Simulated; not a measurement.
Isolated molecules relaxed with PBE0-D4/def2-TZVP; ΔE leaves out vibrations. CBS: MP2 limit from def2 TZ/QZ plus the TZ coupled-cluster correction, frozen cores. This one scheme is used for every species. DFT in def2-TZVPP. For Ga outer-core shells are correlated without core-valence functions, which leaves a few kJ/mol of doubt a bond. Scalar relativity is left out up to krypton. One conformer a species, not always the lowest.

`N[SiH](N)[Ga]([F])[Cl]` + `O=C/C=C\O` → `[F][Ga-]1([Cl])[O]C=CC=[O+]1` + `N[SiH2]N`  (cleavage of the Ga–Si bond)

`N[SiH](N)[Ga]([F])[Cl]`:

Z-matrix (Å, degrees):
```
Si
N 1 1.707
Ga 1 2.420 2 117.7
N 1 1.702 2 110.3 3 113.6
H 1 1.490 2 103.8 3 -119.1
H 2 1.007 1 122.0 3 -59.0
H 2 1.007 1 120.6 3 93.5
F 3 1.757 1 128.0 2 -52.5
Cl 3 2.164 1 121.6 2 125.7
H 4 1.006 1 122.1 2 -139.4
H 4 1.007 1 123.0 2 57.3
```

`O=C/C=C\O`:

Z-matrix (Å, degrees):
```
C
C 1 1.428
O 1 1.235 2 123.3
H 1 1.103 2 117.8 3 -180.0
C 2 1.361 1 118.6 3 0.0
H 2 1.080 1 120.8 3 -180.0
O 5 1.306 2 123.5 1 -0.0
H 5 1.088 2 122.4 1 180.0
H 7 1.010 5 105.2 2 -0.0
```

`[F][Ga-]1([Cl])[O]C=CC=[O+]1`:

Cartesian coordinates in Å:
```
F 1.101 2.367 -1.445
Ga -0.256 1.613 -0.646
Cl -2.109 2.643 -0.491
O -0.486 -0.113 -1.415
C -0.222 -1.185 -0.793
C 0.243 -1.304 0.510
C 0.494 -0.218 1.338
O 0.344 1.009 1.056
H -0.389 -2.102 -1.366
H 0.421 -2.296 0.901
H 0.859 -0.415 2.351
```

`N[SiH2]N`:

Cartesian coordinates in Å:
```
N 0.545 0.607 1.210
Si -0.297 0.383 -0.263
N -0.062 -1.230 -0.782
H 0.353 0.041 2.019
H 0.909 1.512 1.458
H 0.241 1.465 -1.139
H -1.782 0.523 -0.224
H -0.764 -1.698 -1.330
H 0.858 -1.602 -0.948
```

| level | ΔE (kJ/mol) |
| --- | --- |
| r2SCANh-D4 | -130.3 |
| MP2/def2-QZVPP | -137.3 |

Q: What does CCSD(T)/CBS give? (An estimate is asked.)

A: Computed: -132.2 kJ/mol. The listed levels differ from it by 1.9, -5.1 kJ/mol.

Q: What do rigid-rotor, harmonic-oscillator terms from PBE0-D4/def2-TZVP frequencies (298.15 K, 1 bar) make of the CCSD(T)/CBS value? (Estimate.)

A: The calculation gave: ΔZPE = -4.9 kJ/mol, ΔH = -138.6 kJ/mol, ΔS = -35 J/(mol·K), ΔG = -128.1 kJ/mol. Modes under 50 cm⁻¹ make the entropy rough.

Largest T1 diagnostic among the species: 0.018.

From r2SCAN to r2SCAN0 (25 % exact exchange), in def2-TZVPP and without D4, ΔE moves by −11.4 kJ/mol. In def2-TZVPP, CCSD(T) changes the Hartree–Fock value by +38.9 kJ/mol (the triples alone add +5.0 kJ/mol) and MP2 changes it by +39.2 kJ/mol.

CCSD(T)/CBS has its own doubt, a few kJ/mol and more with outer-core shells, so smaller differences from it don't rank the levels.

Wall times of runs on species here (9 to 11 atoms): PBE0-D4/def2-TZVPP single point (4 runs), 2.3 to 9.5 s each on 2 threads, plus one NVIDIA H100 GPU for 2 of the runs; r2SCANh-D4/def2-TZVPP single point (4 runs), 3.6 to 11 s each on 2 threads, plus one NVIDIA H100 GPU for 2 of the runs; CCSD(T)/def2-QZVPP single point, 12 s on one NVIDIA H100 GPU, with 2 threads; CCSD(T)/def2-TZVPP single point (4 runs), 3.8 to 42 s each on 2 threads, plus one NVIDIA H100 GPU for 3 of the runs; PBE0-D4/def2-TZVP relaxation (4 runs), 17 to 64 s each on 2 threads, plus one NVIDIA H100 GPU for 2 of the runs; PBE0-D4/def2-TZVP vibrational analysis (4 runs), 53 s to 4.3 min each on 2 threads, plus one NVIDIA H100 GPU for 2 of the runs. The processor was AMD EPYC 7R13 (where recorded). Some hosts and some GPUs were shared with other jobs. The program was a development build.
